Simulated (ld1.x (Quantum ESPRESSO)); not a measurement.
Pseudopotential generation for Ni (Z = 28): PAW, PBE, scalar-relativistic.

Input for ld1.x (Quantum ESPRESSO) 7.5:

```
&input
   title='Ni', zed=28., rel=1, dft='PBE', iswitch=3,
   config='[Ar] 3d8 4s1.75 4p0.25',
   nld=3, rlderiv=3.70, eminld=-3.0, emaxld=5.0, deld=0.02
 /
 &inputp
   pseudotype=3, lpaw=.true., tm=.true., lloc=-1, rcloc=2.75,
   nlcc=.true., rcore=1.25,
   which_augfun='BESSEL', rmatch_augfun=0.80,
   file_pseudopw='Ni.UPF', file_wfcaegen='ae.wfc', file_wfcncgen='nc.wfc', file_beta='beta', file_chi='chi', file_wfcusgen='us.wfc'
 /
6
4S  1  0   1.75   0.00  1.30  1.80  0.0
4S  1  0   0.00   2.35  1.30  1.80  0.0
4P  2  1   0.25   0.00  2.80  3.40  0.0
4P  2  1   0.00   1.30  2.80  3.40  0.0
3D  3  2   8.00   0.00  1.15  1.55  0.0
3D  3  2   0.00   4.65  1.15  1.55  0.0
 &test
   configts(1)='3d8 4s1.75 4p0.25'
 /
```

Command:

```bash
ld1.x < Ni.in > Ni.out
```

Resulting log (shortened: banner, matrices, multipoles, cross overlaps and the repeated all-electron block are left out):

```
[... start of the log left out ...]
      Wfc-us  4S rcutus= 1.809  Estimated cut-off energy=    16.78 Ry
      Wfc-us  4P rcutus= 3.380  Estimated cut-off energy=     6.61 Ry
      Wfc-us  4P rcutus= 3.380  Estimated cut-off energy=    12.87 Ry
      Wfc-us  3D rcutus= 1.557  Estimated cut-off energy=    48.21 Ry
      Wfc-us  3D rcutus= 1.557  Estimated cut-off energy=    43.80 Ry

     Required augmentation: BESSEL   radius:    0.800000
     Suggested rho cutoff for augmentation: 154.07 Ry

     Estimated PAW energy = -185.106371 Ryd

     ------------------- End of pseudopotential generation -------------------

     Computing logarithmic derivative in   3.71198

       Warning: n=1, l=0 expected 0 nodes, found 1
       Setting wfc to zero for this iteration
       (This warning will only be printed once per wavefunction)

       Zero norm: self consistency problem; state:  2 (l=  0, j=0.0)

       Warning: n=3, l=2 expected 0 nodes, found 1
       Setting wfc to zero for this iteration
       (This warning will only be printed once per wavefunction)

       Zero norm: self consistency problem; state:  1 (l=  2, j=0.0)
       Zero norm: self consistency problem; state:  2 (l=  0, j=0.0)

 %%%%%%%%%%%%%%%%%%%%%%%%%%%%%%%%%%%%%%%%%%%%%%%%%%%%%%%%%%%%%%%%%%%%%%%%%%%%%%
     Error in routine new_paw_hamiltonian (1):
     negative rho
 %%%%%%%%%%%%%%%%%%%%%%%%%%%%%%%%%%%%%%%%%%%%%%%%%%%%%%%%%%%%%%%%%%%%%%%%%%%%%%

     stopping ...
```

The run stopped because the pseudo-density turned negative during the self-consistent test, most likely because a state had been found with a wrong node count and its wave set to zero before.

The run took about 0.5 s on one core of a shared server CPU.
